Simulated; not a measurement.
Four-centre ligand exchange

Start structure (CH$_{6}$AlFOS, singlet), relaxed at PBE0-D4/def2-TZVP:

Al1  (-0.187, 0.192, 0.352)
S2  (0.816, 2.174, 0.110)
C3  (-1.474, -0.379, -0.980)
F4  (-0.349, -0.293, 1.947)
H5  (2.156, -0.205, -0.037)
O6  (1.471, -0.884, 0.074)
H7  (1.120, 2.253, 1.418)
H8  (-1.119, -0.175, -1.994)
H9  (-1.680, -1.452, -0.911)
H10  (-2.426, 0.144, -0.860)
H11  (1.672, -1.376, 0.880)
(Å)

The step: CH₄AlFS ([CH3][Al]([F])[SH]) + H₂O → CH₄AlFO ([CH3][Al]([OH])[F]) + H₂S (still joined by a long Al–S bond); bonds formed: S2–H5; dative contacts that become bonds: Al1–O6; bonds broken: H5–O6; bonds weakened to dative contacts: Al1–S2. Basis: def2-TZVPP and def2-QZVPP; cores frozen in the correlated methods. Extrapolation: Hartree–Fock as exp(−7.88 √X), correlation as X^−2.97. Energies below are by CCSD(T) at an estimated basis limit (MP2 extrapolated from triple and quadruple zeta, plus CCSD(T) − MP2 in triple zeta).

Problem. What are the electronic barrier and the energy of the step, from the start structure to the end structure? (Judge from chemistry; the value comes from the calculation.)

Solution. By the calculation: Barrier 63.4 kJ/mol; step energy 23.6 kJ/mol (uphill); reverse barrier, their difference, 39.8 kJ/mol. Barrier and step energy count from the start structure, the reverse barrier from the end structure.

The saddle point: One imaginary mode of 793i cm⁻¹.
```json
{"pair": "Al1–O6", "start (Å)": "2.00", "saddle (Å)": "1.81", "end (Å)": "1.71"}
{"pair": "S2–H5", "start (Å)": "2.73", "saddle (Å)": "1.54", "end (Å)": "1.34"}
{"pair": "Al1–S2", "start (Å)": "2.23", "saddle (Å)": "2.43", "end (Å)": "2.59"}
{"pair": "H5–O6", "start (Å)": "0.97", "saddle (Å)": "1.37", "end (Å)": "2.89"}
```

Zero-point energy (harmonic, PBE0-D4): ZPE is 192.3 kJ/mol at the start and 178.7 kJ/mol at the saddle, so the barrier goes from 63.4 to 49.8 kJ/mol.

First-order rate constant out of the start structure at 298 K by transition-state theory, with harmonic vibrational free energies alone and no tunnelling: ΔA‡ = 52.4 kJ/mol, so k = (kB T/h) exp(−ΔA‡/kB T) ≈ 10^4 s⁻¹ (an order of magnitude at best: rotation, the number of equivalent paths and anharmonicity are left out).

No T1 diagnostic of these runs exceeds 0.012.

Labels in which every atom is bracketed show which atoms are joined, not bond orders.

For scale, one of the runs: CCSD(T)/def2-TZVPP, 261 basis functions, launched by `dft run in.yaml --threads 8 --pin off --events-out ev --progress --plain --max-ram 19148MiB`. The run took 21 s on 8 CPU threads of an Intel Xeon 6975P-C (shared host), with 6.6 GiB of host memory at its peak.
